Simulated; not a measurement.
Gas-phase electronic energies from the program, PBE0-D4/def2-TZVP geometries. CBS: MP2 limit from def2 TZ/QZ plus the TZ coupled-cluster correction, frozen cores. This one scheme is used for every species. DFT in def2-TZVPP. Elements past krypton have def2 core potentials. For Hf outer-core shells are correlated without core-valence functions, which leaves a few kJ/mol of doubt a bond. Each species was taken in one conformer, which may not be the lowest.

Reaction (ligand exchange at the Hf–N bond): `CC(C)[NH][Hf]([OH])([OH])[OH]` + NH₃ → `[NH2][Hf]([OH])([OH])[OH]` + `CC(C)N`

`CC(C)[NH][Hf]([OH])([OH])[OH]`:

Cartesian coordinates in Å:
```
C 2.138 0.602 -1.111
C 0.781 1.009 -0.554
C 0.839 1.164 0.956
N -0.245 0.045 -0.905
Hf -1.579 -1.012 0.227
O -0.662 -2.322 1.333
O -2.566 0.180 1.403
O -2.693 -1.887 -1.091
H 2.902 1.349 -0.878
H 2.097 0.492 -2.198
H 2.448 -0.358 -0.687
H 0.526 1.993 -0.977
H -0.125 1.493 1.355
H 1.103 0.211 1.428
H 1.592 1.899 1.247
H -0.269 -0.106 -1.907
H 0.090 -2.879 1.504
H -2.893 0.444 2.257
H -3.482 -2.318 -1.403
```

NH₃:

Z-matrix (Å, degrees):
```
N
H 1 1.013
H 1 1.013 2 107.1
H 1 1.013 2 107.1 3 -114.5
```

`[NH2][Hf]([OH])([OH])[OH]`:

```xyz
10

N    -0.622    0.775   -1.472
Hf    0.150   -0.118    0.194
O     1.493    1.083    0.903
O     0.811   -1.854   -0.354
O    -1.221   -0.378    1.547
H    -0.638    1.768   -1.652
H    -0.982    0.293   -2.283
H     2.065    1.453    1.567
H     1.080   -2.758   -0.231
H    -2.137   -0.263    1.780
```

`CC(C)N`:

```xyz
13

C     0.217    0.197   -1.357
C    -0.066   -0.353    0.028
C     0.844    0.271    1.069
N    -1.452   -0.061    0.377
H    -0.439   -0.257   -2.105
H     0.050    1.277   -1.373
H     1.249   -0.002   -1.654
H     0.138   -1.438    0.008
H     1.894    0.074    0.840
H     0.638   -0.130    2.065
H     0.689    1.353    1.102
H    -2.084   -0.489   -0.288
H    -1.677   -0.441    1.288
```

```tsv
level	ΔE (eV)
LDA (SPW92)	0.05
PBE	-0.02
CAM-B3LYP	-0.06
RPA@PBE/def2-TZVPP	0.10
CCSD/def2-SVP	0.09
HF/def2-TZVPP	-0.12
CCSD(T)/def2-TZVPP	0.09
HF/def2-QZVPP	-0.13
```

Problem. What does CCSD(T)/CBS give? (An estimate is asked.)

Solution. Computed: +0.06 eV. The listed levels differ from it by -0.01, -0.08, -0.12, 0.04, 0.03, -0.18, 0.03, -0.19 eV.

Largest T1 diagnostic among the species: 0.015.

At CCSD(T), def2-SVP lies +0.06 eV from the extrapolated value and def2-TZVPP +0.03 eV. In def2-TZVPP, CCSD(T) changes the Hartree–Fock value by +0.22 eV (the triples alone add +0.04 eV) and MP2 changes it by +0.23 eV. The D4 term adds +0.10 eV with B3LYP and +0.06 eV with PBE0; it sums over pairs of atoms, weighted by their polarisabilities, and B3LYP, whose exchange is more repulsive, gets the larger term.

B3LYP here is the variant with VWN-RPA as its local correlation; programs differ in this.

CCSD(T)/CBS has its own doubt, a few kJ/mol and more with outer-core shells, so smaller differences from it don't rank the levels.

Wall-clock times of runs on species here (4 to 19 atoms): PBE0-D4/def2-TZVPP single point (4 runs), 0.46 to 8.5 s each on 2 to 4 threads, plus one NVIDIA H100 GPU for one of the runs; CCSD(T)/def2-SVP single point (4 runs), 0.51 to 11 s each on 2 to 4 threads, plus one NVIDIA H100 GPU for one of the runs; CCSD(T)/def2-QZVPP single point, 10 s on 2 threads; PBE0-D4/def2-TZVP relaxation (4 runs), 2.4 s to 1.8 min each on 2 to 4 threads, plus one NVIDIA H100 GPU for one of the runs; CCSD(T)/def2-TZVPP single point (4 runs), 1.6 s to 4.6 min each on 2 to 4 threads, plus one NVIDIA H100 GPU for one of the runs; PBE0-D4/def2-TZVP vibrational analysis (3 runs), 7.5 s to 1.8 min each on 2 to 4 threads. They ran on AMD EPYC 7R13 or Arm Neoverse V2. The hosts and some GPUs were shared with other jobs. The program was a development build.
